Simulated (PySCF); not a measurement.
# RuCp(CO)2(CF3): computed shieldings and shifts

RuCp(CO)2(CF3), C8H5F3O2Ru.

Geometry:
```tsv
atom	x (Å)	y (Å)	z (Å)
Ru1	0.150	0.265	-0.417
C2	-0.516	-0.890	1.411
C3	-1.177	0.368	1.404
C4	-0.173	1.389	1.533
C5	1.090	0.758	1.594
C6	0.884	-0.662	1.503
H7	-0.996	-1.862	1.313
H8	-2.253	0.525	1.356
H9	-0.356	2.462	1.581
H10	2.052	1.257	1.698
H11	1.655	-1.428	1.543
C12	1.699	0.249	-1.454
O13	2.677	0.248	-2.049
C14	-0.700	1.454	-1.573
O15	-1.235	2.212	-2.245
C16	-0.570	-1.279	-1.573
F17	0.014	-2.457	-1.255
F18	-0.412	-1.143	-2.904
F19	-1.895	-1.472	-1.381
```

GIAO calculations in PySCF on the PBE0-D3(BJ)/def2-SVP structure: isolated species, scalar relativity only through the core potential, equivalent atoms averaged; basis pcSseg-1 (def2-TZVP on Ru).

Q: Give the isotropic shieldings (ppm) with B3LYP, PBE0.

A: 
| atoms | environment | B3LYP | PBE0 |
| --- | --- | --- | --- |
| F17/F18/F19 | fluorine bonded to C | 164.2 | 168.3 |
| O13/O15 | oxygen bonded to C | -81.1 | -79.5 |
| C12/C14 | carbon bonded to O, Ru | -44.1 | -38.9 |
| C16 | carbon bonded to 3 F, Ru | 11.2 | 20.6 |
| C2/C3/C4/C5/C6 | carbon bonded to 2 C, Ru, H | 85.3 | 91.4 |
| H7/H8/H9/H10/H11 | hydrogen on a carbon bonded to 2 C, Ru | 26.25 | 26.06 |
| HOMO–LUMO gap (eV) | – | 5.71 | 6.17 |

Q: And the chemical shifts, against references computed in the same way?

A: 
| atoms | nucleus, reference | B3LYP | PBE0 |
| --- | --- | --- | --- |
| F17/F18/F19 | ¹⁹F, CFCl3 | 7.7 | 9.0 |
| O13/O15 | ¹⁷O, H2O | 415.2 | 414.0 |
| C12/C14 | ¹³C, TMS | 223.4 | 223.3 |
| C16 | ¹³C, TMS | 168.0 | 163.8 |
| C2/C3/C4/C5/C6 | ¹³C, TMS | 93.9 | 93.0 |
| H7/H8/H9/H10/H11 | ¹H, TMS | 5.13 | 5.20 |

Q: Which part of the shielding of F17/F18/F19 depends on the functional?

A: Diamagnetic: B3LYP 475, PBE0 474 ppm; paramagnetic: B3LYP -311, PBE0 -306 ppm. The diamagnetic part, set mainly by inner electrons, hardly moves; the paramagnetic part goes with low-lying magnetically allowed excitations and carries the spread.

Ru is described by an effective core potential, so it has no shielding of its own here; spin–orbit effects on the atoms bonded to it, which can be large, are absent, and the values of these neighbours are rough. The averaged C atoms aren't alike in the static structure (σ from 69 to 94 ppm); the average presumes fast exchange among these sites. Unscaled 19F shifts against computed CFCl3 carry errors that often reach 10 to 50 ppm. Unscaled 17O shifts of doubly bonded oxygen tend to come out too high, by tens of ppm or more. Experimental scales use liquid or dissolved standards, which lie at an offset from isolated H2O (liquid H2O: subtract about 36 ppm).

Wall time of the runs with 19 atoms in the input: B3LYP/pcSseg-1 Ru:def2-TZVP NMR shielding, 30 s; PBE0/pcSseg-1 Ru:def2-TZVP NMR shielding, 38 s. They ran on 2 threads of AMD EPYC 9R45. Each time covers all that its run computed. The hosts were shared with other jobs, which can slow a run.
